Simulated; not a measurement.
The numbers below are computed, except where a source is named.
Polarisability of the lawrencium ion Lr3+, [Rn] 5f14, at imaginary frequency. Level of theory: scalar-relativistic Kohn-Sham, LDA (Slater exchange, VWN5 correlation), spin-polarised, spherical densities, finite nucleus; Fermi nuclear charge, rms radius 5.95 fm (estimated from 0.836 A^(1/3) + 0.57 fm) (a radial shooting solver on a logarithmic mesh with Libxc functionals). Response by self-consistent Sternheimer equations with the Hartree and adiabatic LDA kernel, the relativistic mass of each level held fixed and spin-orbit coupling left out.

w (hartree),alpha1(iw) (bohr^3),alpha2(iw) (bohr^5)
0.00266,5.956,11.46
0.0143,5.955,11.46
0.0360,5.949,11.46
0.0697,5.931,11.44
0.118,5.886,11.40
0.186,5.790,11.31
0.280,5.607,11.12
0.413,5.292,10.77
0.605,4.803,10.13
0.892,4.108,9.058
1.35,3.207,7.429
2.12,2.189,5.271
3.59,1.233,2.970
6.94,0.5088,1.171
17.5,0.1177,0.2462

Static values: alpha1 = 5.956 bohr^3 (0.8826 angstrom^3; uncoupled 13.11), alpha2 = 11.46 bohr^5, alpha3 = 86.85 bohr^7. C6 = 40.82, C8 = 441.7, triple-dipole C9 = 165.9 atomic units. One-pole (London) frequency 4 C6 / (3 alpha1^2) = 1.534 hartree, against 1.391 for minus the highest occupied eigenvalue.

The run behind this took 2.5 s (wall time) on one thread (processor not recorded).
